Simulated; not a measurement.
Rh+, configuration [Kr] 4d8. All-electron calculation, Dirac Kohn-Sham, BLYP, spin-unpolarised, spherical densities, finite nucleus; open shells are shared between the two j in proportion to 2j + 1; Fermi nuclear charge, rms radius 4.4945 fm. Program: a radial shooting solver on a logarithmic mesh with Libxc functionals.

Unscreened Slater integrals over Kohn-Sham orbitals (hartree). Large and small components are both included. Empty in this configuration: 5s1/2.

integral            value
F0(4d5/2,4d5/2)   0.58589
F2(4d5/2,4d5/2)   0.28474
F4(4d5/2,4d5/2)   0.18362
F0(4d5/2,4d3/2)   0.59007
F2(4d5/2,4d3/2)   0.28691
G2(4d5/2,4d3/2)   0.28679
G4(4d5/2,4d3/2)   0.18502
F0(4d5/2,4p3/2)   0.67871
F2(4d5/2,4p3/2)   0.32388
G1(4d5/2,4p3/2)   0.40272
G3(4d5/2,4p3/2)   0.24407
F0(4d5/2,4p1/2)   0.68536
G3(4d5/2,4p1/2)   0.24098
F0(4d5/2,5s1/2)   0.36675
G2(4d5/2,5s1/2)  0.072131
F0(4d3/2,4d3/2)   0.59433
F2(4d3/2,4d3/2)   0.28918
F0(4d3/2,4p3/2)   0.68497
F2(4d3/2,4p3/2)   0.32857
G1(4d3/2,4p3/2)   0.40997
G3(4d3/2,4p3/2)   0.24859
F0(4d3/2,4p1/2)   0.69181
G1(4d3/2,4p1/2)   0.40560
F0(4d3/2,5s1/2)   0.36765
G2(4d3/2,5s1/2)  0.069951
F0(4p3/2,4p3/2)   0.82475
F2(4p3/2,4p3/2)   0.43131
F0(4p3/2,4p1/2)   0.83662
G2(4p3/2,4p1/2)   0.43647
F0(4p3/2,5s1/2)   0.38378
G1(4p3/2,5s1/2)  0.023430
F0(4p1/2,4p1/2)   0.84914
F0(4p1/2,5s1/2)   0.38479
G1(4p1/2,5s1/2)  0.022077
F0(5s1/2,5s1/2)   0.30317

Cost: the calculation behind this took 0.13 s on one thread (processor not recorded).
